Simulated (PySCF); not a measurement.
# Distorted geometries of [Ce(MeCOO)]2+

[Ce(MeCOO)]2+ (singlet in the valence; each metal's 4f electrons, 1 of them, lie in its core potential, out of spins and levels). PySCF 2.14.0, RKS BP86, Ce lcecp-1-SVP with ECP47, O def2-SVP, C def2-SVP, H def2-SVP; non-relativistic Hamiltonian with scalar-relativistic core potentials where named; density fitting; no spin-orbit coupling. Relaxed geometry:

```xyz
8

Ce    0.0178    0.0000   -0.6152
O     1.0932    0.0000    1.3326
O    -1.1065    0.0000    1.3119
C    -0.0160    0.0000    2.0505
C    -0.0280    0.0000    3.5128
H    -1.0585    0.0000    3.9123
H     0.5491   -0.8818    3.8824
H     0.5491    0.8818    3.8824
```

Task: Order these distorted geometries by energy above the relaxed one, lowest first.
A.
```xyz
8

Ce    0.0000    0.0214   -0.4803
O     1.1051   -0.0065    1.3465
O    -1.1895   -0.0410    1.2206
C     0.0775   -0.0253    2.0954
C    -0.0543   -0.1049    3.5288
H    -1.0314    0.0115    3.8717
H     0.5536   -0.8281    3.7918
H     0.5389    0.9728    3.8952
```
B.
```xyz
8

Ce    0.1916   -0.0816   -0.6555
O     0.8037    0.0497    1.3174
O    -1.2235   -0.1725    1.2511
C    -0.1346   -0.0982    1.9923
C     0.0660   -0.0186    3.4893
H    -0.9169    0.1075    3.7522
H     0.5521   -0.7192    3.9994
H     0.6617    0.9329    4.1235
```
C.
```xyz
8

Ce   -0.0210    0.0319   -0.6503
O     1.0462   -0.0003    1.2401
O    -0.9495   -0.0201    1.4406
C     0.0011    0.1211    2.0126
C     0.0240   -0.0807    3.4755
H    -1.0220   -0.0210    3.9644
H     0.4370   -0.9275    3.9877
H     0.4841    0.8966    3.7992
```

Result: A (1.56 eV), C (2.11 eV), B (2.68 eV).

Task: Which forces (eV/Å) act in the one that lies 2.68 eV up?

Result: 
```
Ce  -1.50 -0.15 -1.45
O   12.17  1.35 -5.22
O   -0.58 -0.45  0.53
C   -7.16 -0.09  6.74
C   -0.74  5.58 -1.99
H   -3.18 -0.07  2.03
H    2.24 -4.51  1.99
H   -1.24 -1.66 -2.63
```
Forces carry noise of the integration grid, about 0.01 to 0.03 eV/Å.

An lcecp potential fixes the number of 4f electrons, so in runs with it no electron can move into or out of that shell.

Cost: 4 timed runs behind this (inputs of 8 atoms) took 5.7 to 34 s of wall time each, on 2 threads of Arm Neoverse V1. The hosts were shared with other jobs, which can slow a run.
